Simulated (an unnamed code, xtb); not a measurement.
One start relaxed at several levels (xtb for GFN2-xTB, else the unnamed code in def2-TZVP; correlated levels with the program's default frozen cores; the unnamed code runs restricted): [CH7Si2]+ (intended: bonds 2 C–H, 2 C–Si, 5 H–Si), torsions set: Si1-C2-Si3-H8 = 120 deg, H4-Si1-C2-Si3 = 90 deg.

```xyz
10

Si    -1.1063     0.8655    -1.0948
C     -0.1066    -0.5530    -0.4514
Si     0.9721    -0.2825     1.2102
H     -0.6206     1.8592    -2.0483
H     -2.4878     1.0879    -0.6861
H     -0.7611    -1.3992    -0.2380
H      0.5816    -0.8998    -1.2295
H      0.4511    -1.2600     2.1558
H      0.7277     1.1063     1.5889
H      2.3498    -0.5242     0.7929
```
Charge +1, spin multiplicity 1.

MP2 started from a stationary point reached with B3LYP (VWN5)/def2-TZVP. The start has about Cs symmetry, which a relaxation tends to keep; saddle points are then followed down their imaginary modes, and whether a run stops on one can hang on numerical noise. Bonds are judged by distance (1.2 times the sum of covalent radii, 1.32 for bridging hydrogen, 1.5 where pieces are held stiffly; atoms across a flat four-ring of two O, N, S or halogen bridges, and doubly bridged s-block atoms, are not joined).

```tsv
level	first stationary point	lowering from it (kcal/mol)	final structure	point group	C–Si bonds (Å)	Si–Si bonds (Å)	C–H bonds (Å)	lowest mode (cm⁻¹)	rough cost (core-s, shared machine)
GFN2-xTB	first-order saddle, 102i cm⁻¹	0.9	same bonds	Cs	1.844 to 1.996	-	1.094	86	-
PBE	minimum	0.0	formed Si–Si, Si–H (bonds: 2 C–H, 2 C–Si, 6 H–Si, 1 Si–Si)	C2v	1.870	2.501	1.096	236	100
B3LYP (VWN5)	minimum	0.0	formed Si–Si, Si–H (bonds: 2 C–H, 2 C–Si, 6 H–Si, 1 Si–Si)	C2v	1.864	2.512	1.089	246	200
MP2	minimum	0.0	formed Si–Si, Si–H (bonds: 2 C–H, 2 C–Si, 6 H–Si, 1 Si–Si)	C2v	1.860	2.497	1.089	236	300 (from a pre-relaxed start)
```

B3LYP (VWN5): The intended structure (bonds 2 C–H, 2 C–Si, 5 H–Si) lies 9.91 kcal/mol higher at this level.
MP2: The intended structure (bonds 2 C–H, 2 C–Si, 5 H–Si) lies 11.2 kcal/mol higher at this level.
